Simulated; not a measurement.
The gradient vanishes at this geometry of SnCl(OH).

```xyz
4

Sn     0.5480     0.0000    -0.9670
Cl     2.2579     0.0000     0.6987
O     -0.9665     0.0000     0.3502
H     -1.8394     0.0000    -0.0819
```
Charge 0, spin multiplicity 1.

Question: Minimum or saddle, according to PBE/def2-TZVP with def2 ECPs, restricted?

Answer: Minimum. Harmonic wavenumbers (cm⁻¹): 153, 333, 382, 562, 724, 3700. Another start of this set ends 0.117 eV lower at this level (bent, 97°; that end against this one: another conformation, Cl–Sn–O–H torsions 0° against 180°; Cs).
